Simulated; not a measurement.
S-phenylthianthrenium hydroxide, `[OH-].c1ccc([S+]2c3ccccc3Sc3ccccc32)cc1`. The state is a singlet with charge 0. Geometry PBE-D4/def2-SVP, basis def2-TZVP.

```xyz
35

O    -1.593    2.157    1.297
H    -1.486    2.257    2.265
C    -1.156    1.934   -3.481
C    -1.011    0.599   -3.070
C    -0.674    0.303   -1.741
C    -0.503    1.357   -0.832
S    -0.031    1.034    0.887
C     1.554   -0.013    0.368
C     2.316    0.263   -0.781
C     3.624   -0.229   -0.912
C     4.190   -1.009    0.110
C     3.445   -1.296    1.261
C     2.140   -0.783    1.387
S     1.260   -1.102    2.912
C    -0.384   -1.337    2.285
C    -1.144   -2.433    2.744
C    -2.459   -2.615    2.301
C    -3.028   -1.703    1.393
C    -2.290   -0.604    0.940
C    -0.968   -0.430    1.380
C    -0.667    2.693   -1.219
C    -0.981    2.977   -2.557
H    -1.414    2.162   -4.526
H    -1.158   -0.222   -3.787
H    -0.538   -0.738   -1.414
H     1.894    0.883   -1.587
H     4.204    0.000   -1.818
H     5.213   -1.401    0.009
H     3.865   -1.922    2.063
H    -0.681   -3.142    3.446
H    -3.043   -3.473    2.664
H    -4.065   -1.836    1.051
H    -2.740    0.163    0.298
H    -0.584    3.483   -0.462
H    -1.104    4.023   -2.874
```

```json
{"run": "A", "HOMO (eV)": "-4.96", "LUMO (eV)": "-1.92"}
{"run": "B", "HOMO (eV)": "-5.17", "LUMO (eV)": "-2.18"}
{"run": "C", "HOMO (eV)": "-5.15", "LUMO (eV)": "-1.78"}
{"run": "D", "HOMO (eV)": "-5.69", "LUMO (eV)": "-1.43"}
{"run": "E", "HOMO (eV)": "-6.07", "LUMO (eV)": "-1.06"}
{"run": "F", "HOMO (eV)": "-4.87", "LUMO (eV)": "-1.82"}
```

HSE06 is defined as in plane-wave codes, on full-range PBE exchange. Single mean-field runs in def2-TZVP are fitted with def2-universal-jkfit.

Problem. The runs used HSE06, LDA (SPW92), PBE, PBE0, r2SCAN, revPBE. Estimate which is which.

Solution. A PBE (0 % exact exchange); B LDA (SPW92) (0 % exact exchange); C r2SCAN (0 % exact exchange); D HSE06 (range-separated); E PBE0 (25 % exact exchange); F revPBE (0 % exact exchange). Exact exchange lowers occupied and raises empty levels; among semilocal functionals meta-GGAs tend to open the gap a little, and such runs are hard to tell apart. The gap grows from 2.99 eV (LDA (SPW92)) to 5.01 eV (PBE0).

Cost: 6 timed runs behind this (inputs of 35 atoms) took 7.5 to 12 s of wall time each (median 10 s), on one NVIDIA H100 GPU, with 2 threads of AMD EPYC 7R13. For example: PBE-D4/def2-TZVP single point, 10 s. Launch command: `dft run in.yaml --threads 2 --pin off --events-out ev --progress --plain --max-ram 32768MiB --backend cuda --devices 0, --max-vram 18GiB`. The hosts and some GPUs were shared, and the program was a development build.
